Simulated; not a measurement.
Rn+, configuration [Xe] 4f14 5d9 6s2 6p5 6d1 (not the ground configuration).

Calculated with a radial shooting solver on a logarithmic mesh with Libxc functionals: Dirac Kohn-Sham, BP86, spin-unpolarised, spherical densities, point nucleus; open shells fill j = l - 1/2 first.

Energy parts (hartree):
total: -23621.5507
kinetic: 28043.1475
electron-nucleus: -60176.3838
Hartree: 8937.8138
exchange-correlation: -426.1281

Orbitals (lengths in bohr, moments of r in powers of bohr; <r^-3> diverges for s and p1/2):
orbital  occ.  eigenvalue (hartree)  <r^-3>
1s1/2       2             -3619.291       -
2s1/2       2             -658.9736       -
2p1/2       2             -633.8972       -
2p3/2       4             -532.7398   27710
3s1/2       2             -162.1260       -
3p1/2       2             -150.7832       -
3p3/2       4             -127.9031    6676
3d3/2       4             -109.5542    1179
3d5/2       6             -104.7669   940.6
4s1/2       2             -39.18564       -
4p1/2       2             -34.19197       -
4p3/2       4             -28.44002    1690
4d3/2       4             -20.37866   274.7
4d5/2       6             -19.30758   213.8
4f5/2       6              -8.78739   49.70
4f7/2       8              -8.52837   46.88
5s1/2       2              -8.06702       -
5p1/2       2              -6.25293       -
5p3/2       4              -5.03652   354.9
5d3/2       4              -2.42436   44.10
5d5/2       5              -2.25570   33.79
6s1/2       2              -1.29875       -
6p1/2       2              -0.83603       -
6p3/2       3              -0.66730   47.54
6d3/2       1              -0.20397   2.541
6d5/2       0              -0.19444   1.901
7s1/2       0              -0.25600       -
7p1/2       0              -0.16940       -
7p3/2       0              -0.14874   6.077

The highest occupied level is 6d3/2 at -5.550 eV. The configuration is held as typed, so some empty levels lie below it. The density falls to 0.001 e/bohr^3 at r = 4.59 bohr.

The calculation behind this took 0.25 s on one thread (processor not recorded).
